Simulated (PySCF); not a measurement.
C₆H₇F₂NO.
Numbering: `[O:1]=[CH:2][NH:3][C@@H:4]1[CH:5]=[CH:6][C@@H:7]1[CH:8]([F:9])[F:10]`

Structure used (GFN2-xTB), in Å, numbered top down from 1:
```xyz
17
C6H7F2NO angstrom
O      2.488    1.601   -1.071
C      2.298    0.414   -1.128
N      1.357   -0.255   -0.428
C      0.467    0.413    0.478
C      0.018   -0.366    1.689
C     -1.273   -0.306    1.380
C     -1.058    0.459    0.097
C     -1.428   -0.255   -1.192
F     -1.074   -1.566   -1.161
F     -2.767   -0.235   -1.384
H      2.891   -0.263   -1.768
H      1.232   -1.247   -0.555
H      0.891    1.401    0.674
H      0.580   -0.788    2.500
H     -2.180   -0.647    1.842
H     -1.496    1.458    0.062
H     -0.953    0.196   -2.078
```

Definitions: NICS(0) = −σiso at the ring centroid; NICS(1) = −σiso and NICS(1)zz = −σzz at ±1 Å along the ring normal z. Level: GIAO PBE0/pcSseg-1 (PySCF, non-relativistic, gas phase) on the GFN2-xTB geometry, one conformer.

Ring bond lengths (Å), with Mayer bond orders in brackets: C4–C5 1.509 (1.01), C5–C6 1.329 (1.79), C6–C7 1.510 (1.01), C7–C4 1.572 (0.95).

**Question.** Give the NICS values of each ring in ppm.

**Answer.** 
```
       ring                                                    type  NICS(0)  NICS(1), two faces  NICS(1)zz, two faces  rms pucker (Å)  centre to ring atoms, mean (Å)
C4–C5–C6–C7  4-membered carbocycle; formal bonds 1 double, 3 single      0.0         -2.2 / -3.3            2.1 / -2.0            0.01                            1.05
```

**Question.** What do they say, and how far can they be read as aromaticity?

**Answer.** 
- C4–C5–C6–C7: mean NICS(1)zz 0.1 ppm, near zero. C4, C7 have four or more neighbours, and the NICS criterion for π rings isn't applied. The two faces differ by 4.1 ppm, so no symmetry operation interchanges them.

**Question.** At the second NICS(1) probe listed for ring C4–C5–C6–C7, 1 Å off the ring, what do the in-plane components average?

**Answer.** The isotropic value is a third of the trace: (3 × -3.3 − (-2.0))/2 = -3.9 ppm.

**Question.** Give the inner angles of the rings and the Hirshfeld charges of the ring atoms.

**Answer.** 
- C4–C5–C6–C7: C4 85.5° (+0.023 e), C5 94.5° (-0.046 e), C6 94.7° (-0.040 e), C7 85.3° (-0.050 e); sum 360.0° against 360° for a flat convex ring.

**Question.** How shielded are the nuclei of the rings and their hydrogens (means over atoms taken as equivalent)?

**Answer.** 
| atoms | environment | σ isotropic (ppm) | principal values of the symmetric part, first atom (ppm) |
| --- | --- | --- | --- |
| C4 | sp3 carbon bound to nitrogen | 137.1 | 110.7, 143.3, 157.3 |
| C5 | alkene CH carbon | 37.7 | -70.7, 41.8, 141.9 |
| C6 | alkene CH carbon | 40.1 | -77.3, 42.2, 155.5 |
| C7 | allylic carbon | 131.6 | 120.0, 132.0, 142.8 |
| H13 | methine hydrogen | 26.04 | 21.8, 26.7, 29.7 |
| H14 | vinylic hydrogen | 25.32 | 24.1, 24.7, 27.1 |
| H15 | vinylic hydrogen | 25.13 | 23.2, 25.3, 26.9 |
| H16 | methine hydrogen | 28.22 | 24.9, 28.1, 31.6 |

Run time: the PBE0/pcSseg-1 NMR shielding run behind this (17 atoms in its input) took 1.9 min of wall time on one thread of Intel Xeon at 2.5 GHz, with a peak memory of 0.94 GiB. The host was shared with other jobs, which can slow a run.
